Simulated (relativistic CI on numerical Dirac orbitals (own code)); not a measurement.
**Radial parameters of Ds II**

Computed by Dirac-Coulomb-Breit CI, orbitals from a KLI potential per configuration, a model potential for QED, valence Slater integrals scaled by 0.85, P86 correlation energy added to each configuration (own radial code, finite nucleus).

Slater integrals F^k, G^k are unscaled and averaged over j, outside the closed core [Rn] 5f14; ζ comes from projecting the Hamiltonian with its Breit term on Σ l·s of the shell.

- 6d⁷7s²: F^2(6d,6d) = 57774, F^4(6d,6d) = 38476, ζ(6d) = 7209 cm⁻¹; <r>(6d) = 1.813, <r^2>(6d) = 3.812 (bohr units).
- 6d⁸7s: F^2(6d,6d) = 56804, F^4(6d,6d) = 37754, ζ(6d) = 6893.6, G^2(6d,7s) = 32317 cm⁻¹; <r>(6d) = 1.839, <r^2>(6d) = 3.933, <r>(7s) = 2.483, <r^2>(7s) = 6.927 (bohr units).
- 6d⁹: ζ(6d) = 6585.6 cm⁻¹; <r>(6d) = 1.867, <r^2>(6d) = 4.068 (bohr units).

Q: Give the Racah parameters of the d shell in 6d⁷7s².

A: B = F²/49 − 5F⁴/441 = 743 cm⁻¹ and C = 35F⁴/441 = 3054 cm⁻¹; values fitted to spectra at such low charge are typically 15 to 30 % smaller.

In this model ζ of a weakly bound d, f or g electron outside closed shells comes out too small, for d by up to a factor of two or three and at times with the wrong sign; that of an outer p electron is too small as well.

Correlation outside the listed configurations is missing or only estimated: errors of thousands of cm⁻¹ between configurations and terms are usual at this charge. Rates and lifetimes follow the computed energies and can be off by large factors. The fine structure of a lone outer electron comes out too small, for d and f at times inverted, and misplaced configurations move strength between like terms.

Averages of the first 10 configurations, taken without configuration mixing, which lowers the lowest level and can move excited configurations by several eV; other configurations of the list can lie among them:

```csv
Configuration,Parity,States,Average energy above the lowest level (eV)
6d⁷7s²,even,120,3.7
6d⁸7s,even,90,4.2
6d⁹,even,10,5.8
6d⁷7s7p,odd,1440,12.2
6d⁸7p,odd,270,13.1
6d⁶7s²7p,odd,1260,12.5
6d⁷7s7d,even,2400,18.5
6d⁶7s²6f,odd,2940,21.5
6d⁸7d,even,450,18.6
6d⁸6f,odd,630,20.4
```

Run time: the calculation behind this took 2.4 s of wall time on one thread of Arm Neoverse V2. The host was shared, so the time is rough.
